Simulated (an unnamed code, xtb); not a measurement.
One start relaxed at several levels (xtb for GFN2-xTB, else the unnamed code in def2-TZVP with def2 ECPs; the unnamed code runs restricted): HfF4, start shape: square pyramidal with the centre at the apex.

```xyz
5

Hf     0.2556     0.5419     0.5704
F     -0.1809     1.4958    -1.6399
F     -2.1694     0.2465     0.4382
F      0.0531    -1.7667     1.3547
F      2.0416    -0.5175    -0.7233
```
Charge 0, spin multiplicity 1.

The start has about C4v symmetry, which a relaxation tends to keep; saddle points are then followed down their imaginary modes, and whether a run stops on one can hang on numerical noise. Bonds are judged by distance (1.2 times the sum of covalent radii, 1.32 for bridging hydrogen, 1.5 where pieces are held stiffly; atoms across a flat four-ring of two O, N, S or halogen bridges, and doubly bridged s-block atoms, are not joined).

```tsv
level	first stationary point	lowering from it (kcal/mol)	final structure	point group	F–Hf bonds (Å)	lowest mode (cm⁻¹)	rough cost (core-s, shared machine)
GFN2-xTB	first-order saddle, 104i cm⁻¹	22.6	same bonds, tetrahedral	Td	1.821	120	-
PBE	first-order saddle, 164i cm⁻¹	50.9	same bonds, tetrahedral	Td	1.912	159	100
PBE0	first-order saddle, 171i cm⁻¹	50.8	same bonds, tetrahedral	Td	1.897	165	100
```

Spin–orbit coupling is left out, which matters for heavy atoms.
